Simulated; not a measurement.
Ac32+, 57 electrons, occupied as [Kr] 4d10 4f11.

Calculated with a radial shooting solver on a logarithmic mesh with Libxc functionals: scalar-relativistic Kohn-Sham, XLYP, spin-polarised, spherical densities, finite nucleus; open shells are filled with parallel spins first (spin-orbit coupling, left out, can overturn this in heavy ions); Fermi nuclear charge, rms radius 5.6697 fm.

Energy parts (eV):
| part | energy |
|---|---|
| total | -685481.40 |
| kinetic | 796731.73 |
| electron-nucleus | -1667064.30 |
| Hartree | 195937.99 |
| exchange-correlation | -11086.82 |

Orbitals (lengths in bohr, moments of r in powers of bohr; r(90%) holds 90 % of the orbital's charge):
orbital  occ.  eigenvalue (eV)  r(90%)      <r^2>
1s down     1        -108042.4  0.0264  0.0002872
1s up       1        -108042.3  0.0264  0.0002872
2s up       1        -20781.29  0.0939   0.004308
2s down     1        -20781.15  0.0939   0.004308
2p up       3        -17627.03  0.0909   0.003787
2p down     3        -17626.92  0.0909   0.003787
3s up       1        -5931.758   0.228    0.02751
3s down     1        -5928.065   0.227    0.02748
3p up       3        -5046.825   0.237    0.02910
3p down     3        -5042.961   0.237    0.02907
3d up       5        -4240.308   0.222    0.02413
3d down     5        -4237.327   0.222    0.02410
4s up       1        -2178.745   0.473     0.1237
4s down     1        -2173.218   0.473     0.1239
4p up       3        -1881.230   0.507     0.1408
4p down     3        -1876.050   0.507     0.1410
4d up       5        -1571.338   0.530     0.1494
4d down     5        -1566.225   0.531     0.1497
4f up       7        -1245.313   0.530     0.1395
4f down     4        -1239.545   0.531     0.1400

The highest occupied level is 4f down at -1239.5 eV. The density falls to 0.001 e/bohr^3 at r = 1.13 bohr.

The calculation behind this took 0.21 s of wall time on one thread (processor not recorded).
